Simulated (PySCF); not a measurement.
Isomers of C8H7N, one GFN2-xTB conformer each. Single-point energies are computed at PBE0/pcSseg-1 (PySCF, gas phase, no added dispersion term), electronic only.

| SMILES | GFN2-xTB relative energy (kJ/mol) |
| --- | --- |
| N#CC1=CC=CC12CC2 | 113.3 |
| C=CC=C=C/C=C/C#N | 296.9 |
| Cc1ccc(C#N)cc1 | 0.0 |
| C#CCc1ccncc1 | 105.2 |

Conformers: `[CH2:1]=[CH:2][CH:3]=[C:4]=[CH:5]/[CH:6]=[CH:7]/[C:8]#[N:9]` with C1–C2–C3–C4 180°, C4–C5–C6–C7 180°; `[CH:1]#[C:2][CH2:3][c:4]1[cH:5][cH:6][n:7][cH:8][cH:9]1` with C2–C3–C4–C5 91°.

Problem. What does PBE0/pcSseg-1 give for the same structures?

Solution. 
```
          SMILES  PBE0/pcSseg-1 E (Eh)  PBE0/pcSseg-1 (kJ/mol)  GFN2-xTB (kJ/mol)  point group
  Cc1ccc(C#N)cc1            -363.32765                     0.0                0.0           Cs
N#CC1=CC=CC12CC2            -363.26611                   161.6              113.3           Cs
    C#CCc1ccncc1            -363.25643                   187.0              105.2            –
C=CC=C=C/C=C/C#N            -363.21800                   287.9              296.9           C1
```

Both levels put the same isomer lowest; measured from each level's own lowest isomer, the values differ by up to 81.8 kJ/mol (C#CCc1ccncc1: 105.2 against 187.0). As drawn, the lowest has an aromatic ring, which the highest lacks; the highest has cumulated double bonds and a C=C bond outside aromatic rings, which the lowest lacks.

Problem. Which frontier levels, dipoles and rotational constants go with these structures?

Solution. 
| SMILES | HOMO (eV, PBE0/pcSseg-1) | LUMO (eV) | dipole (D) | A, B, C (MHz) |
| --- | --- | --- | --- | --- |
| Cc1ccc(C#N)cc1 | -7.53 | -1.44 | 5.27 | 5556, 998.6, 850.9 |
| N#CC1=CC=CC12CC2 | -6.85 | -1.82 | 4.46 | 2485, 1802, 1136 |
| C#CCc1ccncc1 | -7.39 | -0.84 | 2.20 | 3912, 1067, 986.3 |
| C=CC=C=C/C=C/C#N | -7.34 | -2.07 | 5.20 | 7392, 473.7, 456.0 |

Time and hardware: 4 timed runs behind this (PBE0/pcSseg-1 NMR shielding; inputs of 16 atoms) took 22 to 49 s of wall time each, on one thread of Arm Neoverse V1 (where recorded). Some hosts were shared, so the times are rough.
